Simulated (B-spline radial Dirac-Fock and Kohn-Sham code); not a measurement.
Total and shell-resolved photoionisation of Bk⁵⁺

System: berkelium as Bk⁵⁺ in the configuration 1s2 2s2 2p6 3s2 3p6 3d10 4s2 4p6 4d10 4f14 5s2 5p6 5d10 5f6 6s2 6p6.

Input of the calculation (task.json; shells as n, l, electrons):

```json
{"items": [{
  "Z": 97,
  "q": 5,
  "cfg": [[1, 0, 2], [2, 0, 2], [2, 1, 6], [3, 0, 2], [3, 1, 6], [3, 2, 10], [4, 0, 2], [4, 1, 6], [4, 2, 10], [4, 3, 14], [5, 0, 2], [5, 1, 6], [5, 2, 10], [5, 3, 6], [6, 0, 2], [6, 1, 6]],
  "A": 247,
  "rrms": 5.8153,
  "do": ["binding", "quiet", "photo", "scan"],
  "hv": [21.22, 53.0, 189.0, 200, 800, 1253.6, 1320.0, 1810.0, 2000, 2984.4, 3120.0, 5180.0, 8047.8, 30000, 92000.0, 130000.0]
}]}
```

Run with: `python xray_run.py task.json out`

Method: Dirac-Hartree-Slater photoionisation with all multipoles and Dirac-Fock thresholds. Computed with a B-spline atomic structure program.

Computed thresholds (eV): K 131623.1, L1 25341.2, L2 24445.1, L3 19509.3, M1 6629.8, M2 6223.3, M3 5060.9, M4 4430.9, M5 4205.2, N1 1830.6, N2 1643.8, N3 1329.9, N4 1034.8, N5 978.2, N6 587.9, N7 573.0, O1 479.5, O2 401.9, O3 323.7, O4 206.8, O5 194.9, O6 71.58, O7 69.87, P1 123.6, P2 96.64, P3 81.02.

```
photon energy (eV)  total (b)  K (%)  L (%)  M (%)  N (%)  O (%)  P (%)
               189     500900      –      –      –      –   51.1   48.9
               200     937900      –      –      –      –   76.5   23.5
               800  3.805e+06      –      –      –   86.7   12.5    0.8
            1253.6  2.145e+06      –      –      –   87.2   12.1    0.7
              1320  1.942e+06      –      –      –   86.9   12.3    0.8
              1810  1.117e+06      –      –      –   86.7   12.5    0.8
              2000     923300      –      –      –   86.5   12.6    0.8
            2984.4     384400      –      –      –   84.6   14.3    1.1
              3120     347900      –      –      –   84.4   14.5    1.1
              5180     392900      –      –   72.9   22.3    4.4    0.4
            8047.8     145200      –      –   74.7   20.4    4.4    0.5
             30000      18990      –   73.8   19.4    5.3    1.3    0.2
             92000       1009      –   74.9   18.5    5.1    1.3    0.3
            130000      400.2      –   75.0   18.4    5.1    1.3    0.3
```
